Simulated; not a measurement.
Two isomers of CH8FNSi2: A = `N[SiH2]C(F)[SiH3]`, B = `C[SiH2]N[SiH2]F`.

Program: an electronic-structure code. Geometries: PBE0-D4/def2-TZVP. ΔE: electronic, gas phase. CCSD(T)/CBS is the MP2 limit (def2-TZVPP, def2-QZVPP) plus CCSD(T) − MP2 in def2-TZVPP, frozen cores. DFT in def2-TZVPP. B3LYP here is the variant with VWN-RPA as its local correlation; programs differ in this. One conformer a species, not always the lowest.

A:

```xyz
13

N    -0.758   -1.302   -1.519
Si   -0.519   -1.266    0.175
C    -0.275    0.452    0.943
F    -1.471    1.187    0.792
Si    1.152    1.467    0.228
H     0.001   -1.124   -2.157
H    -1.639   -1.015   -1.912
H     0.715   -2.031    0.499
H    -1.719   -1.862    0.815
H    -0.102    0.324    2.021
H     0.977    1.639   -1.238
H     1.219    2.804    0.871
H     2.417    0.726    0.482
```

B:

```xyz
13

C     1.625   -0.823    1.124
Si    1.016    0.283   -0.248
N    -0.553   -0.174   -0.838
Si   -2.047    0.596   -0.560
F    -2.732    0.132    0.814
H     0.937   -0.801    1.973
H     1.713   -1.858    0.785
H     2.610   -0.499    1.470
H     1.994    0.247   -1.371
H     0.870    1.682    0.234
H    -0.606   -1.067   -1.308
H    -2.999    0.228   -1.633
H    -1.829    2.054   -0.440
```

(1) Which isomer does CCSD(T)/CBS put lower? Give the gap. (Estimate.)

(2) Give E(B) − E(A) in kcal/mol with CCSD(T)/def2-TZVPP, r2SCAN-D4, CCSD/def2-TZVPP, PBE0-D4, HF/def2-TZVPP, B2PLYP, B3LYP-D4. (An estimate is asked.)

Largest T1 diagnostic: 0.012.

Answers

(1) The program gave: B, by 81.5 kcal/mol.

(2) The program gave: CCSD(T)/def2-TZVPP -80.8, r2SCAN-D4 -79.1, CCSD/def2-TZVPP -81.5, PBE0-D4 -77.0, HF/def2-TZVPP -83.9, B2PLYP -81.0, B3LYP-D4 -78.1. None reverses the order clearly.

From PBE to PBE0 (25 % exact exchange), in def2-TZVPP and without D4, E(B) − E(A) moves by −3.2 kcal/mol.

Wall times of runs on species here (13 atoms): PBE0-D4/def2-TZVPP single point (2 runs), 3.9 to 4.1 s each; B3LYP-D4/def2-TZVPP single point (2 runs), 6.5 s each; r2SCAN-D4/def2-TZVPP single point (2 runs), 6.5 s each; MP2/def2-QZVPP single point (2 runs), 31 s each; PBE0-D4/def2-TZVP relaxation (2 runs), 47 to 75 s each; CCSD(T)/def2-TZVPP single point (2 runs), 4.6 to 4.8 min each. They ran on 4 threads of Arm Neoverse V1. The hosts were shared, and the program was a development build.
